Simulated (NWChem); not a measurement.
System: InH₃SF₂; SMILES of its parts S.[F][InH][F]

NWChem input:

```
start job
memory heap 200 mb stack 900 mb global 1100 mb
geometry units angstroms
  In     0.137654    -0.487231    -0.250792
  H     -0.018275    -2.121734    -0.486144
  F      1.748724     0.224416     0.647327
  F     -0.493420     0.768255    -1.641265
  S     -1.195986     1.114339     1.437015
  H      0.025813     1.570787     1.714737
  H     -1.302390     1.892947     0.359019
end
basis spherical
  * library def2-svp
end
ecp
  In library def2-ecp
end
dft
  xc xpbe96 cpbe96
  disp vdw 4
  iterations 150
end
driver
  maxiter 120
end
task dft optimize
dft
  grid fine
  convergence energy 1d-8 density 1d-7
end
task dft freq numerical
```

Parts of the log:

```
             Northwest Computational Chemistry Package (NWChem) 7.3.0
             --------------------------------------------------------

 CS  symmetry detected

                             Geometry "geometry" -> ""
                             -------------------------

 Output coordinates in angstroms (scale by  1.889725989 to convert to a.u.)

  No.       Tag          Charge          X              Y              Z
 ---- ---------------- ---------- -------------- -------------- --------------
    1 In                  49.0000    -0.26870565     0.57170033     0.00000000
    2 H                    1.0000    -1.60827253     1.54989500     0.00000000
    3 F                    9.0000     0.84979003     0.44104196     1.62485559
    4 F                    9.0000     0.84979003     0.44104196    -1.62485559
    5 S                   16.0000    -0.12892801    -2.10650367     0.00000000
    6 H                    1.0000     0.77073857    -1.89895384     0.96253327
    7 H                    1.0000     0.77073857    -1.89895384    -0.96253327

 Effective nuclear repulsion energy (a.u.)     510.8360255515

      Symmetry information
      --------------------

 Group name             Cs
 Group number              2
 Group order               2
 No. of unique centers     5

                                Z-matrix (autoz)
                                --------

 Units are Angstrom for bonds and degrees for angles

      Type          Name      I     J     K     L     M      Value
      ----------- --------  ----- ----- ----- ----- ----- ----------
    1 Stretch                  1     2                       1.65871
    2 Stretch                  1     3                       1.97693
    3 Stretch                  1     4                       1.97693
    4 Stretch                  1     5                       2.68185
    5 Stretch                  5     6                       1.33377
    6 Stretch                  5     7                       1.33377
    7 Bend                     1     5     6                83.09385
    8 Bend                     1     5     7                83.09385
    9 Bend                     2     1     3               119.72870
   10 Bend                     2     1     4               119.72870
   11 Bend                     2     1     5               129.12572
   12 Bend                     3     1     4               110.55244
   13 Bend                     3     1     5                84.52049
   14 Bend                     4     1     5                84.52049
   15 Bend                     6     5     7                92.38384
   16 Torsion                  2     1     5     6        -133.36978
   17 Torsion                  2     1     5     7         133.36978
   18 Torsion                  3     1     5     6          -9.02735
   19 Torsion                  3     1     5     7        -102.28779
   20 Torsion                  4     1     5     6         102.28779
   21 Torsion                  4     1     5     7           9.02735

                           NWChem Geometry Optimization
                           ----------------------------

 maximum gradient threshold         (gmax) =   0.000450
 rms gradient threshold             (grms) =   0.000300
 maximum cartesian step threshold   (xmax) =   0.001800
 rms cartesian step threshold       (xrms) =   0.001200
 fixed trust radius                (trust) =   0.300000
 source of zmatrix                         =   autoz

          -------------------
          Energy Minimization
          -------------------

 Using diagonal initial Hessian
 Scaling for Hessian diagonals: bonds = 1.00  angles = 0.25  torsions = 0.10

          --------
          Step   0

                                 NWChem DFT Module
                                 -----------------

 Summary of "ao basis" -> "ao basis" (spherical)
 ------------------------------------------------------------------------------
       Tag                 Description            Shells   Functions and Types
 ---------------- ------------------------------  ------  ---------------------
 In                         def2-svp                10       26   4s4p2d
 H                          def2-svp                 3        5   2s1p
 F                          def2-svp                 6       14   3s2p1d
 S                          def2-svp                 8       18   4s3p1d

      Symmetry analysis of basis
      --------------------------

        a'         54
        a"         33

            General Information
            -------------------
          SCF calculation type: DFT
          Wavefunction type:  closed shell.
          No. of atoms     :     7
          No. of electrons :    58
           Alpha electrons :    29
            Beta electrons :    29
          Charge           :     0
          Spin multiplicity:     1
          Use of symmetry is: on ; symmetry adaption is: on
          Maximum number of iterations: 150
          AO basis - number of functions:    87
                     number of shells:    39
          Convergence on energy requested:  1.00D-06
          Convergence on density requested:  1.00D-05
          Convergence on gradient requested:  5.00D-04

              XC Information
              --------------
          PerdewBurkeErnzerhof Exchange Functional  1.000
            Perdew 1991 LDA Correlation Functional  1.000 local
           PerdewBurkeErnz. Correlation Functional  1.000 non-local

             Grid Information
             ----------------
          Grid used for XC integration:  medium
          Radial quadrature: Mura-Knowles
          Angular quadrature: Lebedev.
          Tag              B.-S. Rad. Rad. Pts. Rad. Cut. Ang. Pts.
          ---              ---------- --------- --------- ---------
          In                  1.55      123           9.0       590
          H                   0.35       45          11.0       434
          F                   0.50       49          10.0       434
          S                   1.00       88          11.0       590
          Grid pruning is: on
          Number of quadrature shells:   350
          Spatial weights used:  Erf1

           DFT-D3BJ Model
          s6 scale factor  :        1.000000000000
          s8 scale factor  :        0.787500000000
          a1 parameter     :        0.428900000000
          a2 parameter     :        4.440700000000
              vdW contrib  :       -0.004828770145

      Superposition of Atomic Density Guess
      -------------------------------------

 Sum of atomic energies:        -815.48048010

      Non-variational initial energy
      ------------------------------

 Total energy =    -786.840427
 1-e energy   =   -1698.814229
 2-e energy   =     643.783029
 HOMO         =      -0.353526
 LUMO         =      -0.007452

      Symmetry analysis of molecular orbitals - initial
      -------------------------------------------------

  Numbering of irreducible representations:

     1 a'          2 a"

  Orbital symmetries:

     1 a'          2 a'          3 a"          4 a'          5 a"
     6 a'          7 a'          8 a'          9 a'         10 a"
    11 a'         12 a'         13 a"         14 a'         15 a'
    16 a"         17 a'         18 a"         19 a'         20 a'
    21 a"         22 a'         23 a"         24 a'         25 a"
    26 a"         27 a'         28 a'         29 a'         30 a'
    31 a'         32 a"         33 a"         34 a'         35 a'
    36 a'         37 a'         38 a'         39 a"

   convergence    iter        energy       DeltaE   RMS-Dens  Diis-err
 ---------------- ----- ----------------- --------- --------- ---------
 d= 0,ls=0.0,diis     1   -789.0325587748 -1.06D+03  5.28D-02  1.41D+00
 d= 0,ls=0.0,diis     2   -786.4350366899  2.60D+00  4.19D-02  2.71D+01
 d= 0,ls=0.0,diis     3   -789.2067668742 -2.77D+00  3.07D-03  8.92D-02
 d= 0,ls=0.0,diis     4   -789.2127936336 -6.03D-03  1.72D-03  2.16D-02
 d= 0,ls=0.0,diis     5   -789.2163252276 -3.53D-03  4.15D-04  9.17D-04
  Resetting Diis
 d= 0,ls=0.0,diis     6   -789.2164395313 -1.14D-04  1.25D-04  9.77D-05
 d= 0,ls=0.0,diis     7   -789.2164534205 -1.39D-05  6.10D-05  4.22D-06
 d= 0,ls=0.0,diis     8   -789.2164526109  8.10D-07  3.35D-05  1.31D-05
 d= 0,ls=0.0,diis     9   -789.2164541271 -1.52D-06  8.33D-06  7.55D-07
 d= 0,ls=0.0,diis    10   -789.2164542141 -8.71D-08  1.70D-06  3.45D-08

         Total DFT energy =     -789.216454214124
      One electron energy =    -1701.179526488951
           Coulomb energy =      707.901991317505
    Exchange-Corr. energy =      -64.124863923069
 Nuclear repulsion energy =      268.190773650535

    Dispersion correction =       -0.004828770145

 Numeric. integr. density =       58.000012321024

                  Occupations of the irreducible representations
                  ----------------------------------------------

                     irrep           alpha         beta
                     --------     --------     --------
                     a'               19.0         19.0
                     a"               10.0         10.0

                       DFT Final Molecular Orbital Analysis
                       ------------------------------------

[...]

      ----------------------
      Optimization converged
      ----------------------

  Step       Energy      Delta E   Gmax     Grms     Xrms     Xmax
  ---- ---------------- -------- -------- -------- -------- --------
@   10    -789.22276980 -9.7D-08  0.00002  0.00001  0.00032  0.00094
                                     ok       ok       ok       ok

                                Z-matrix (autoz)
                                --------

 Units are Angstrom for bonds and degrees for angles

      Type          Name      I     J     K     L     M      Value     Gradient
      ----------- --------  ----- ----- ----- ----- ----- ---------- ----------
    1 Stretch                  1     2                       1.70826   -0.00002
    2 Stretch                  1     3                       2.00875    0.00001
    3 Stretch                  1     4                       2.00875    0.00001
    4 Stretch                  1     5                       2.77401   -0.00001
    5 Stretch                  5     6                       1.37916   -0.00001
    6 Stretch                  5     7                       1.37916   -0.00001
    7 Bend                     1     5     6                70.96830    0.00000
    8 Bend                     1     5     7                70.96830    0.00000
    9 Bend                     2     1     3               126.51818   -0.00000
   10 Bend                     2     1     4               126.51818   -0.00000
   11 Bend                     2     1     5               124.26494   -0.00000
   12 Bend                     3     1     4               102.87228    0.00000
   13 Bend                     3     1     5                79.53986    0.00000
   14 Bend                     4     1     5                79.53986    0.00000
   15 Bend                     6     5     7                91.01778    0.00001
   16 Torsion                  2     1     5     6        -131.00893    0.00000
   17 Torsion                  2     1     5     7         131.00893   -0.00000
   18 Torsion                  3     1     5     6          -3.67625    0.00000
   19 Torsion                  3     1     5     7        -101.65839   -0.00001
   20 Torsion                  4     1     5     6         101.65839    0.00001
   21 Torsion                  4     1     5     7           3.67625   -0.00000

                         Geometry "geometry" -> "geometry"
                         ---------------------------------

 Output coordinates in angstroms (scale by  1.889725989 to convert to a.u.)

  No.       Tag          Charge          X              Y              Z
 ---- ---------------- ---------- -------------- -------------- --------------
    1 In                  49.0000    -0.25659120     0.59346960     0.00000000
    2 H                    1.0000    -1.71216903     1.48759189     0.00000000
    3 F                    9.0000     0.95722643     0.28569065     1.57067286
    4 F                    9.0000     0.95722643     0.28569065    -1.57067286
    5 S                   16.0000    -0.12574079    -2.17744939     0.00000000
    6 H                    1.0000     0.70759958    -1.68786275     0.98383813
    7 H                    1.0000     0.70759958    -1.68786275    -0.98383813

 Effective nuclear repulsion energy (a.u.)     504.4342365141

      Symmetry information
      --------------------

 Group name             Cs
 Group number              2
 Group order               2
 No. of unique centers     5

                Final and change from initial internal coordinates
                --------------------------------------------------

                                Z-matrix (autoz)
                                --------

 Units are Angstrom for bonds and degrees for angles

[...]

 Rotational Constants
 --------------------
 A=   0.118359 cm-1  (  0.170288 K)
 B=   0.067527 cm-1  (  0.097154 K)
 C=   0.056457 cm-1  (  0.081227 K)

 Temperature                      =   298.15K
 frequency scaling parameter      =   1.0000

 Zero-Point correction to Energy  =   16.742 kcal/mol  (  0.026681 au)
 Thermal correction to Energy     =   21.378 kcal/mol  (  0.034068 au)
 Thermal correction to Enthalpy   =   21.970 kcal/mol  (  0.035012 au)

 Total Entropy                    =   87.755 cal/mol-K
   - Translational                =   41.579 cal/mol-K (mol. weight = 187.8964)
   - Rotational                   =   27.659 cal/mol-K (symmetry #  =        1)
   - Vibrational                  =   18.516 cal/mol-K

 Cv (constant volume heat capacity) =   23.058 cal/mol-K
   - Translational                  =    2.979 cal/mol-K
   - Rotational                     =    2.979 cal/mol-K
   - Vibrational                    =   17.100 cal/mol-K

[normal modes left out]

 ----------------------------------------------------------------------------
 Normal Eigenvalue ||           Projected Infra Red Intensities
  Mode   [cm**-1]  || [atomic units] [(debye/angs)**2] [(KM/mol)] [arbitrary]
 ------ ---------- || -------------- ----------------- ---------- -----------
    1       -0.000 ||    0.000316           0.007         0.308       0.093
    2        0.000 ||    0.000028           0.001         0.028       0.008
    3        0.000 ||    0.001199           0.028         1.169       0.354
    4        0.000 ||    0.000021           0.000         0.021       0.006
    5        0.000 ||    0.000144           0.003         0.140       0.043
    6        0.000 ||    0.000758           0.017         0.739       0.224
    7       41.296 ||    0.000026           0.001         0.025       0.008
    8      137.920 ||    0.036124           0.833        35.215      10.677
    9      149.111 ||    0.025802           0.595        25.153       7.626
   10      176.615 ||    0.020454           0.472        19.940       6.045
   11      358.744 ||    0.000352           0.008         0.343       0.104
   12      376.975 ||    0.097475           2.249        95.024      28.809
   13      405.286 ||    0.072061           1.662        70.248      21.298
   14      501.170 ||    0.000186           0.004         0.182       0.055
   15      519.777 ||    0.123167           2.842       120.069      36.402
   16      562.794 ||    0.063696           1.470        62.094      18.826
   17      576.565 ||    0.041181           0.950        40.145      12.171
   18     1169.036 ||    0.004431           0.102         4.319       1.310
   19     1815.717 ||    0.078857           1.819        76.873      23.306
   20     2459.830 ||    0.084076           1.940        81.962      24.849
   21     2466.193 ||    0.060179           1.388        58.665      17.786
 ----------------------------------------------------------------------------
```

Level: PBE-D3(BJ)/def2-SVP with def2 effective core potentials on In. def2 effective core potentials on In; no spin-orbit coupling.
